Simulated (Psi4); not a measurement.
Input for Psi4:
```
memory 2 GB

molecule mol {
1 2
  P    -0.000000   -0.000000   -0.984896
  P     0.000000    0.000000    0.984896
}

set basis 3-21g
set reference uhf

energy('scf')
print_variables()
```

Task: What does this run give for the number of basis functions, <S^2>, nuclear repulsion energy, total energy?

Result: 
```
Property                         Result
-------------------------  ------------
number of basis functions            26
<S^2>                             0.778
nuclear repulsion energy     60.4454 Eh
total energy               -677.6023 Eh
```

These values belong to the state on which the SCF converged, which isn't shown to be the lowest.
